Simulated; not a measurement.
Program: an electronic-structure code. Geometries: PBE0-D4/def2-TZVP. ΔE: electronic, gas phase. CBS: MP2 limit from def2 TZ/QZ plus the TZ coupled-cluster correction, frozen cores. This one scheme is used for every species. Functionals use def2-TZVPP. HSE06 is defined as in plane-wave codes. For Ga outer-core shells are correlated without core-valence functions, which leaves a few kJ/mol of doubt a bond. Scalar relativity is left out up to krypton. Each species was taken in one conformer, which may not be the lowest.

`[F][Zn][GaH2]` + CH₃OH → `C[O][Zn][F]` + `[GaH3]`  (cleavage of the Zn–Ga bond)

`[F][Zn][GaH2]`:

```xyz
5

F    -1.653   -2.356   -1.363
Zn   -0.735   -1.047   -0.606
Ga    0.516    0.735    0.425
H     1.593    0.434    1.531
H     0.280    2.234    0.013
```

CH₃OH:

Cartesian coordinates in Å:
```
C -0.017 0.284 0.214
O 0.027 -0.420 -1.006
H -0.074 1.345 -0.032
H 0.882 0.124 0.822
H -0.898 0.026 0.815
H 0.080 -1.359 -0.814
```

`C[O][Zn][F]`:

Cartesian coordinates in Å:
```
C -0.525 -0.917 -0.100
O -0.089 0.255 -0.737
Zn 0.837 1.544 0.015
F 1.752 2.885 0.640
H 0.304 -1.530 0.276
H -1.205 -0.718 0.739
H -1.074 -1.519 -0.832
```

`[GaH3]`:

Cartesian coordinates in Å:
```
Ga 0.000 0.000 0.000
H 0.978 -1.161 -0.396
H -0.126 0.443 1.499
H -0.853 0.718 -1.104
```

| level | ΔE (kJ/mol) |
| --- | --- |
| revPBE-D4 | 53.5 |
| PBE-QIDH | 46.5 |
| r2SCAN | 47.1 |
| PBE0 | 58.3 |
| HSE06 | 58.1 |
| CCSD/def2-SVP | 36.8 |
| MP2/def2-TZVPP | 36.1 |
| CCSD/def2-TZVPP | 40.8 |

**Question.** What does CCSD(T)/CBS give? (Estimate.)

**Answer.** Computed: +46.4 kJ/mol. The listed levels differ from it by 7.1, 0.1, 0.7, 11.9, 11.7, -9.6, -10.3, -5.6 kJ/mol.

Largest T1 diagnostic among the species: 0.017.

At CCSD(T), def2-SVP lies −9.0 kJ/mol from the extrapolated value and def2-TZVPP −6.2 kJ/mol. Leaving LDA and LC-ωPBE aside and taking each functional with its dispersion term where it has one, the values, not all of them listed here, spread over 20.2 kJ/mol, from B97M-V to HSE06-D4. LDA lies −4.5 kJ/mol from PBE without D4.

Wall times of runs on species here (4 to 7 atoms): CCSD(T)/def2-SVP single point (2 runs), 0.55 to 0.65 s each; revPBE-D4/def2-TZVPP single point (4 runs), 0.65 to 23 s each; PBE0-D4/def2-TZVPP single point (4 runs), 0.75 to 9.6 s each; CCSD(T)/def2-TZVPP single point (2 runs), 2.8 to 6.5 s each; PBE0-D4/def2-TZVP relaxation (4 runs), 2.3 s to 6.3 min each; PBE0-D4/def2-TZVP vibrational analysis (3 runs), 14 to 67 s each. They ran on 2 threads of Arm Neoverse V2 (where recorded). Some hosts were shared, and the program was a development build.
